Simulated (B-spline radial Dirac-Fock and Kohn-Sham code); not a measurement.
## Ionisation of each subshell: Bk⁴⁴⁺

System: the Bk⁴⁴⁺ ion in the configuration [Kr] 4d10 4f7; nuclear rms radius 5.8153 fm (A = 247).

Calculated with an atomic code on a B-spline grid, using Dirac-Fock (average of configuration) total-energy differences with a finite nucleus, the Breit interaction including its frequency dependence, and self-energy and vacuum-polarisation corrections. The model has no electron correlation. Energies are counted from the vacuum level.

All terms are in eV, carry their sign (relaxation lowers the binding energy) and add up to the binding energy; ⟨r⟩ is the mean radius of the orbital in the initial state.

```csv
subshell,−ε (Koopmans),relaxation,Breit,self-energy,vacuum polarisation,binding energy,⟨r⟩ (bohr)
K,134407.4,-83.54,-578.39,-425.05,115.05,133435.5,0.013
L1,27305.4,-40.39,-74.84,-72.25,19.03,27136.9,0.052
L2,26419.4,-46.45,-123.45,-8.41,2.74,26243.8,0.042
L3,21415.3,-39.46,-63.55,-6.82,-0.52,21304.9,0.053
M1,8429.6,-15.34,-16.01,-17.19,4.55,8385.6,0.135
M2,8028.2,-16.80,-26.28,-2.52,0.74,7983.3,0.127
M3,6836.8,-13.80,-13.01,-1.94,-0.15,6807.9,0.146
M4,6217.8,-16.91,-11.75,0.94,-0.18,6189.9,0.125
M5,5985.0,-15.89,-8.05,0.37,-0.16,5961.2,0.131
N1,3452.3,-3.04,-4.69,-5.09,1.35,3440.9,0.284
N2,3266.8,-3.25,-7.48,-0.73,0.22,3255.6,0.281
N3,2914.3,-2.44,-3.54,-0.57,-0.05,2907.7,0.312
N4,2622.3,-2.78,-2.98,0.25,-0.05,2616.8,0.302
N5,2555.5,-2.50,-1.95,0.09,-0.05,2551.1,0.311
"N6,7",2192.5,-3.13,-0.63,0.20,-0.03,2188.9,0.290
```

For the deepest level, K (1s), the Breit terms make up -0.433 % of the binding energy, QED -0.232 % and orbital relaxation -0.063 %.

Spin-orbit splittings: 2p 4938.9 eV, 3p 1175.4 eV, 3d 228.6 eV, 4p 347.9 eV, 4d 65.65 eV.

Going to the tabulated ground configuration of the next ion removes an electron from N6,7 (4f), computed at 2188.9 eV. NIST lists 2140 ± 110 eV as the ionisation energy of this species (theoretical), -48.87 eV from the computed value, within the stated uncertainty.
